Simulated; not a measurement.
Calculated with an electronic-structure code (gas phase, PBE0-D4/def2-TZVP geometries, no zero-point term in ΔE). CCSD(T)/CBS adds triple-zeta CCSD(T) − MP2 to the extrapolated MP2 energy (def2 sets, frozen cores). DFT in def2-TZVPP. B3LYP here is the variant with VWN-RPA as its local correlation; programs differ in this. HSE06 is defined as in plane-wave codes. For Br outer-core shells are correlated without core-valence functions, which leaves a few kJ/mol of doubt a bond. Scalar relativity is left out up to krypton. One conformer a species, not always the lowest.

`[CH3][Zn][Br]` + `CCCCC(C)C` → `[ZnH][Br]` + `CCC(C)CC(C)C`  (formal exchange of groups at a Zn–C bond)

`[CH3][Zn][Br]`:

```xyz
6

C     0.070   -0.766   -0.308
Zn   -0.094    1.017    0.409
Br   -0.285    3.095    1.245
H     0.303   -1.474    0.489
H     0.869   -0.802   -1.052
H    -0.864   -1.070   -0.784
```

`CCCCC(C)C`:

Cartesian coordinates in Å:
```
C 1.974 1.829 -2.183
C 1.401 1.600 -0.796
C 0.583 0.323 -0.694
C 0.006 0.095 0.694
C -0.740 -1.224 0.879
C -1.968 -1.322 -0.015
C -1.128 -1.413 2.338
H 2.631 1.006 -2.479
H 1.179 1.899 -2.931
H 2.557 2.752 -2.232
H 0.773 2.452 -0.511
H 2.214 1.567 -0.061
H 1.213 -0.533 -0.970
H -0.222 0.358 -1.436
H 0.823 0.139 1.425
H -0.670 0.923 0.948
H -0.053 -2.035 0.602
H -2.496 -2.265 0.148
H -2.668 -0.509 0.202
H -1.712 -1.268 -1.075
H -1.813 -0.623 2.661
H -1.630 -2.371 2.496
H -0.252 -1.380 2.991
```

`[ZnH][Br]`:

Z-matrix (Å, degrees):
```
Zn
Br 1 2.242
H 1 1.524 2 180.0
```

`CCC(C)CC(C)C`:

```xyz
26

C    -2.351   -1.877   -0.433
C    -1.564   -0.583   -0.304
C    -0.348   -0.670    0.615
C    -0.735   -1.058    2.036
C     0.439    0.639    0.644
C     0.977    1.163   -0.685
C     1.725    2.469   -0.461
C     1.869    0.148   -1.385
H    -3.152   -1.776   -1.170
H    -2.813   -2.173    0.510
H    -1.706   -2.698   -0.758
H    -1.235   -0.274   -1.301
H    -2.222    0.217    0.059
H     0.309   -1.459    0.225
H     0.144   -1.089    2.685
H    -1.212   -2.038    2.081
H    -1.432   -0.327    2.460
H    -0.197    1.414    1.093
H     1.289    0.516    1.329
H     0.127    1.380   -1.344
H     2.081    2.891   -1.404
H     2.597    2.310    0.182
H     1.089    3.214    0.023
H     1.328   -0.764   -1.648
H     2.284    0.563   -2.307
H     2.708   -0.137   -0.742
```

Q: Is it downhill or uphill in electronic energy at CCSD(T)/CBS, and by how much? (An estimate is asked.)

A: the program gave: Uphill: ΔE = +7.7 kcal/mol.

Q: What do these levels give: LDA (SPW92), revPBE-D4, B97M-V, PBE0-D4, BHLYP-D4, ωB97X-V, B3LYP, HSE06, LC-ωPBE, HF/def2-SVP, MP2/CBS(def2), CCSD/CBS(def2)? (Best estimate.)

A: Computed: LDA (SPW92) 5.8, revPBE-D4 6.4, B97M-V 5.3, PBE0-D4 7.2, BHLYP-D4 6.8, ωB97X-V 6.5, B3LYP 10.3, HSE06 9.0, LC-ωPBE 8.4, HF/def2-SVP 7.4, MP2/CBS(def2) 8.5, CCSD/CBS(def2) 7.9 kcal/mol.

Largest T1 diagnostic among the species: 0.012.

From PBE to PBE0 (25 % exact exchange), in def2-TZVPP and without D4, ΔE moves by −0.9 kcal/mol. Leaving LDA and LC-ωPBE aside and taking each functional with its dispersion term where it has one, the values, not all of them listed here, spread over 3.9 kcal/mol, from B97M-V to B2PLYP. LDA lies −4.0 kcal/mol from PBE without D4.

Wall-clock times of runs on species here (3 to 26 atoms): revPBE-D4/def2-TZVPP single point (4 runs), 1.3 to 2.7 s each on 2 to 6 threads, plus one NVIDIA H100 GPU for 2 of the runs; PBE0-D4/def2-TZVPP single point (4 runs), 1.6 to 7.5 s each on 2 to 6 threads, plus one NVIDIA H100 GPU for 2 of the runs; LC-wPBE/def2-TZVPP single point (2 runs), 1.8 to 4.1 s each on 2 to 4 threads; wB97X-V/def2-TZVPP single point (4 runs), 2.2 to 10 s each on 2 to 6 threads, plus one NVIDIA H100 GPU for 2 of the runs; PBE0-D4/def2-TZVP relaxation (4 runs), 6.5 to 10 s each on 2 to 6 threads, plus one NVIDIA H100 GPU for 2 of the runs; PBE0-D4/def2-TZVP vibrational analysis, 59 s on 4 threads. The processor was Arm Neoverse V1 (where recorded). Some hosts and some GPUs were shared with other jobs. The program was a development build.
